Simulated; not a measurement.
The numbers below are computed, except where a source is named.
Q: No96+, configuration [He] 2s2 2p2. Level of theory: scalar-relativistic Kohn-Sham, PBE, spin-unpolarised, spherical densities, point nucleus (a radial shooting solver on a logarithmic mesh with Libxc functionals). Some entries of the table are withheld. Estimate them.

| orbital | occ. | eigenvalue (eV) | <r^2> (bohr^2) |
|---|---|---|---|
| 1s | 2 | (1) | (2) |
| 2s | 2 | -41130.35 | 0.002680 |
| 2p | 2 | -35128.36 | 0.002506 |

A: 
(1) 1s eigenvalue (eV): -163703.3
(2) 1s <r^2> (bohr^2): 0.0001904

Cost: the run behind this took 0.04 s of wall time on one thread (processor not recorded).
